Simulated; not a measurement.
Species: neutral moscovium. Configuration: [Rn] 5f14 6d9 7s2 7p3 7d1 (a chosen configuration; the ground configuration is not known). Method: scalar-relativistic Kohn-Sham, LDA (Slater exchange, Perdew-Zunger correlation), spin-polarised, spherical densities, finite nucleus; open shells are filled with parallel spins first (spin-orbit coupling, left out, can overturn this in heavy ions); Fermi nuclear charge, rms radius 6.1 fm (estimated from 0.836 A^(1/3) + 0.57 fm); computed with a radial shooting solver on a logarithmic mesh with Libxc functionals.

Normalised radial functions P(r) = r R(r), r in bohr:

r	6d down	7p up	7d up
0.001296	0.0001	0.0036	0.0000
0.001873	0.0002	0.0061	0.0000
0.002685	0.0005	0.0103	0.0001
0.003848	0.0012	0.0171	0.0002
0.00556	0.0031	0.0280	0.0005
0.007969	0.0074	0.0432	0.0011
0.01151	0.0178	0.0628	0.0027
0.0165	0.0400	0.0804	0.0061
0.02365	0.0831	0.0829	0.0126
0.03418	0.1553	0.0488	0.0235
0.04899	0.2361	-0.0287	0.0357
0.07078	0.2537	-0.1068	0.0384
0.1014	0.0954	-0.0776	0.0143
0.1454	-0.2159	0.0802	-0.0328
0.2101	-0.3352	0.1430	-0.0505
0.3011	0.0651	-0.0757	0.0107
0.4351	0.5053	-0.2042	0.0760
0.6236	0.1519	0.1051	0.0181
0.8939	-0.6581	0.3285	-0.1026
1.291	-0.9739	-0.0184	-0.1175
1.851	-0.6574	-0.5261	0.0134
2.675	-0.2437	-0.6720	0.2017
3.834	-0.0499	-0.4417	0.3394
5.495	-0.0047	-0.1635	0.3793
7.939	-0.0001	-0.0301	0.3245
11.38	0.0000	-0.0024	0.2000
16.44	0.0000	0.0000	0.0719
23.57	0.0000	0.0000	0.0132
33.78	0.0000	0.0000	0.0010

6d down: eigenvalue -28.196 eV, 3 radial nodes at r = 0.114, 0.289, 0.668 bohr, <r> = 1.43 bohr, 90 % of the charge inside 2.10 bohr. 7p up: eigenvalue -8.668 eV, 5 radial nodes at r = 0.0436, 0.123, 0.273, 0.568, 1.28 bohr, <r> = 2.90 bohr, 90 % of the charge inside 4.25 bohr. 7d up: eigenvalue -0.800 eV, 4 radial nodes at r = 0.114, 0.288, 0.658, 1.80 bohr, <r> = 7.15 bohr, 90 % of the charge inside 11.4 bohr.

Cost: the run behind this took 0.5 s (wall time) on one thread of Arm Neoverse N1. The host was shared, so the time is rough.
